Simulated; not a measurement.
Species: Fr III. Configuration: [Hg] 6p5.

Method: scalar-relativistic Kohn-Sham, r2SCAN, spin-polarised, spherical densities, finite nucleus; open shells are filled with parallel spins first (spin-orbit coupling, left out, can overturn this in heavy ions); meta-GGA in the generalised Kohn-Sham scheme; Fermi nuclear charge, rms radius 5.6951 fm; computed with a radial shooting solver on a logarithmic mesh with Libxc functionals.

Energy parts (eV):
total: -659885.75
kinetic: 759123.37
electron-nucleus: -1655633.19
Hartree: 248267.70
exchange-correlation: -11643.62

Orbitals (lengths in bohr, moments of r in powers of bohr):
orbital,occ.,eigenvalue (eV),<r^2>
1s up,1,-101444.6,0.0003057
1s down,1,-101444.5,0.0003057
2s up,1,-18605.65,0.004599
2s down,1,-18605.64,0.004599
2p up,3,-15733.17,0.004006
2p down,3,-15733.15,0.004006
3s up,1,-4615.253,0.02944
3s down,1,-4615.239,0.02944
3p up,3,-3802.478,0.03100
3p down,3,-3802.458,0.03100
3d up,5,-3033.178,0.02577
3d down,5,-3033.157,0.02577
4s up,1,-1136.940,0.1382
4s down,1,-1136.900,0.1382
4p up,3,-869.8555,0.1594
4p down,3,-869.8159,0.1594
4d up,5,-578.5854,0.1763
4d down,5,-578.5400,0.1762
4f up,7,-262.9781,0.1864
4f down,7,-262.9274,0.1864
5s up,1,-241.6562,0.6319
5s down,1,-241.5429,0.6322
5p up,3,-162.8708,0.8082
5p down,3,-162.7966,0.8080
5d up,5,-75.0282,1.220
5d down,5,-74.8957,1.213
6s up,1,-44.9925,3.422
6s down,1,-44.1144,3.407
6p up,3,-27.6262,5.130
6p down,2,-26.6666,5.170

The highest occupied level is 6p down at -26.667 eV. The spin density at the nucleus is -7.74 e/bohr^3 (1s -1.11, 2s 0.52, 3s 0.75, 4s 0.72, 5s 2.92, 6s -11.55). For comparison, the ionisation energy in NIST's Atomic Spectra Database is 34 eV (semi-empirical). In exact Kohn-Sham theory the highest level is minus the ionisation energy, but local and semilocal functionals leave it too shallow, through self-interaction and a potential that decays too fast; potentials with the right tail come closer.

Cost: the calculation behind this took 0.25 s (wall time) on one thread (processor not recorded).
